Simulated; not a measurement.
Relaxation path of BH3(HNMe2) (intended: bonds 3 B–H, 1 B–N, 6 C–H, 2 C–N, 1 H–N) (bond C5-H8 stretched by 1.4 A). Method: PBE0/def2-TZVP, restricted.

```xyz
14

B      1.3502     0.3139     0.8439
H      1.9431    -0.6914     1.0972
H      1.8570     0.9424    -0.0334
H      1.1301     0.9676     1.8171
C     -0.0210    -1.1109    -0.8082
N     -0.1251    -0.1605     0.2898
C     -0.9503     0.9831    -0.0753
H     -2.2663    -1.8583    -1.5970
H      0.5077    -0.6349    -1.6320
H      0.5564    -1.9749    -0.4872
H     -0.5390    -0.6258     1.0935
H     -1.9525     0.6762    -0.3895
H     -0.4649     1.5145    -0.8920
H     -1.0257     1.6594     0.7727
```
Charge 0, spin multiplicity 1.

Energy above the end point at the optimiser's evaluations (trial steps that it rejected included):

```
evaluation  kcal/mol
----------  --------
1             116.10
2             100.99
3              84.46
4              64.26
5              39.57
6              13.28
7               3.89
8               4.78
9               0.46
10              0.04
11              0.00
12              0.00
13              0.00
```

Distances along the way (Å):

```tsv
evaluation	C5–H8	B1–H3	B1–H4
1	2.49	1.19	1.19
3	2.07	1.21	1.21
5	1.56	1.21	1.22
8	1.10	1.21	1.21
10	1.09	1.21	1.21
13	1.09	1.22	1.21
```

Outcome: the intended bonds are there; minimum (Cs).
